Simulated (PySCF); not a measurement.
PySCF input:

```python
from pyscf import gto, scf, dft

mol = gto.M(
    atom='''
    O     0.04602570    1.31640462   -1.21243717
    Ge    0.00495988   -0.13469990    0.12207591
    O    -1.16732589    0.47884388    1.23014526
    O    -0.48547203   -1.30142640   -1.05821240
    O     1.61787380   -0.13173155    0.72932122
    H     0.01043554    2.25435357   -0.96316960
    H    -0.87627695    0.57034821    2.14909925
    H    -1.22920897   -1.87483988   -0.82554486
    H     2.25901220   -0.70014916    0.27912709
    H    -0.41149046    1.16395994   -2.05647630
    ''',
    basis='def2-tzvpd',
    charge=1,
    spin=0,
    verbose=4,
)

mf = dft.RKS(mol, xc='tpssh').density_fit(auxbasis='def2-universal-jkfit')
mf.grids.level = 3
mf.conv_tol = 1e-9
mf.max_cycle = 100
mf.max_memory = 1500
mf.kernel()
if not mf.converged:
    mf = mf.newton()
    mf.kernel(mf.make_rdm1())
mf.analyze()
```

Question: What final total energy does it print?

Answer: -2380.83242 Eh (TPSSh/def2-TZVPD).
